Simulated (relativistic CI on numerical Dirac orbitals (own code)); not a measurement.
## Level scheme of Be III

Computed by Dirac-Coulomb-Breit CI, KLI orbitals optimised for each configuration, a model potential for QED, valence Slater integrals scaled by 0.85, configuration energies shifted to the measured levels that pair with them (semi-empirical) (own radial code, finite nucleus).

Configuration list: 1s², 1s2p, 1s6p, 1s7p, 1s2s, 1s3s, 1s3p, 1s3d. Levels of other configurations are missing.

| No. | Configuration | Term | J | E (cm⁻¹) | % | Landé g | jj configuration (%) |
| --- | --- | --- | --- | --- | --- | --- | --- |
| 1 | 1s² | ¹S | 0 | 0 | 100 |  | closed (100) |
| 2 | 1s2s‡ | ³S | 1 | 955347 | 100 | 2.002 | 1s 2s (100) |
| 3 | 1s2s‡ | ¹S | 0 | 976484 | 100 |  | 1s 2s (100) |
| 4 | 1s2p | ³P° | 1 | 983595 | 100 | 1.501 | 1s 2p1/2 (67) |
| 5 | 1s2p | ³P° | 0 | 983608 | 100 |  | 1s 2p1/2 (100) |
| 6 | 1s2p | ³P° | 2 | 983608 | 100 | 1.501 | 1s 2p3/2 (100) |
| 7 | 1s2p | ¹P° | 1 | 997466 | 100 | 1.000 | 1s 2p3/2 (67) |
| 8 | 1s3s‡ | ³S | 1 | 1120379 | 100 | 2.002 | 1s 3s (100) |
| 9 | 1s3s‡ | ¹S | 0 | 1126604 | 100 |  | 1s 3s (100) |
| 10 | 1s3p‡ | ³P° | 1 | 1127442 | 100 | 1.501 | 1s 3p1/2 (67) |
| 11 | 1s3p‡ | ³P° | 2 | 1127446 | 100 | 1.501 | 1s 3p3/2 (100) |
| 12 | 1s3p‡ | ³P° | 0 | 1127446 | 100 |  | 1s 3p1/2 (100) |
| 13 | 1s3d‡ | ³D | 2 | 1128961 | 100 | 1.167 | 1s 3d3/2 (62) |
| 14 | 1s3d‡ | ³D | 1 | 1128961 | 100 | 0.499 | 1s 3d3/2 (100) |
| 15 | 1s3d‡ | ³D | 3 | 1128962 | 100 | 1.334 | 1s 3d5/2 (100) |
| 16 | 1s3d‡ | ¹D | 2 | 1129059 | 100 | 1.000 | 1s 3d5/2 (62) |
| 17 | 1s3p‡ | ¹P° | 1 | 1132126 | 100 | 1.000 | 1s 3p3/2 (67) |
| 18 | 1s6p | ³P° | 1 | 1213311 | 100 | 1.501 | 1s 6p1/2 (67) |
| 19 | 1s6p | ³P° | 2 | 1213312 | 100 | 1.501 | 1s 6p3/2 (100) |
| 20 | 1s6p | ³P° | 0 | 1213312 | 100 |  | 1s 6p1/2 (100) |
| 21 | 1s6p | ¹P° | 1 | 1213931 | 99 | 1.000 | 1s 6p3/2 (66) |
| 22 | 1s7p | ³P° | 1 | 1220693 | 100 | 1.501 | 1s 7p1/2 (67) |
| 23 | 1s7p | ³P° | 2 | 1220694 | 100 | 1.501 | 1s 7p3/2 (100) |
| 24 | 1s7p | ³P° | 0 | 1220694 | 100 |  | 1s 7p1/2 (100) |
| 25 | 1s7p | ¹P° | 1 | 1221135 | 100 | 1.000 | 1s 7p3/2 (66) |

Energies count from the lowest computed level; ° marks odd parity. Filled j subshells are mostly left out of the jj labels. ‡ marks configurations that were not tied to measured data.

The mean weight of the leading LS term, summed over parents, in these 25 levels is 100 %, and that of the leading jj configuration (from the same eigenvectors) 86 %, so LS coupling describes them better.

Configurations whose levels could be paired with our table of measured levels were shifted onto them, all but the ground configuration, by the median error of their levels; single terms can still be off by 1,000 to 2,000 cm⁻¹ or more, and rates follow the energies as ν³ (E1, M1) or ν⁵ (E2). The others borrow a shift and can be off by several thousand cm⁻¹ or more. The fine structure of a lone outer electron comes out too small, for d and f at times inverted, and misplaced configurations move strength between like terms. 3 of the 3 excited levels that our extract of the measured tables holds in this range could be paired (the sources list more); they are missed by 0 cm⁻¹ on average and 0 at most, after the shifts were fitted to these levels, and levels without a partner can miss by more.

Run time: the run behind this needed 0.51 s of wall time on one thread of Arm Neoverse V1. The host was shared with other jobs, which can slow a run.
